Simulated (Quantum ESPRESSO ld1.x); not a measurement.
All-electron atom: At II in [Hg] 6p4. All-electron calculation, non-relativistic Kohn-Sham, PBEsol, spin-unpolarised, spherical densities, point nucleus; relativity is left out, which matters for an element this heavy. Program: ld1.x of Quantum ESPRESSO 7.5.

Radial electron density D(r) = 4 pi r^2 rho(r):

```
   r/bohr * D(r) (the largest magnitude, 155, reaches the edge; | marks zero)
 0.001009 | *
 0.001203 | *
 0.001446 |  *
 0.001725 |   *
 0.002057 |     *
 0.002472 |       *
 0.002948 |         *
 0.003515 |            *
 0.004225 |                *
 0.005038 |                    *
 0.006008 |                         *
 0.007222 |                             *
 0.008612 |                                 *
  0.01027 |                                    *
  0.01234 |                                      *
  0.01472 |                                      *
  0.01755 |                                     *
   0.0211 |                                   *
  0.02516 |                                   *
     0.03 |                                      *
  0.03606 |                                            *
    0.043 |                                                  *
  0.05127 |                                                      *
  0.06163 |                                                     *
  0.07349 |                                                 *
  0.08763 |                                              *
   0.1053 |                                               *
   0.1256 |                                                   *
   0.1498 |                                                   *
     0.18 |                                           *
   0.2147 |                                  *
    0.256 |                               *
   0.3077 |                                   *
   0.3669 |                                    *
   0.4375 |                            *
   0.5259 |                 *
   0.6271 |           *
   0.7478 |         *
   0.8988 |         *
    1.072 |      *
    1.278 |    *
    1.536 |  *
    1.832 | *
    2.184 |*
    2.626 |*
    3.131 |*
    3.734 *
    4.488 *
    5.351 *
    6.381 *
     7.67 *
```

D(r) has 4 maxima, at r = 0.0133, 0.0547, 0.139, 0.341 bohr, and minima at 0.0229, 0.0927, 0.248 bohr, inside which lie 1.92, 11.47, 30.61 electrons.

Cost: the run behind this took 1.1 s of wall time on one thread (processor not recorded).
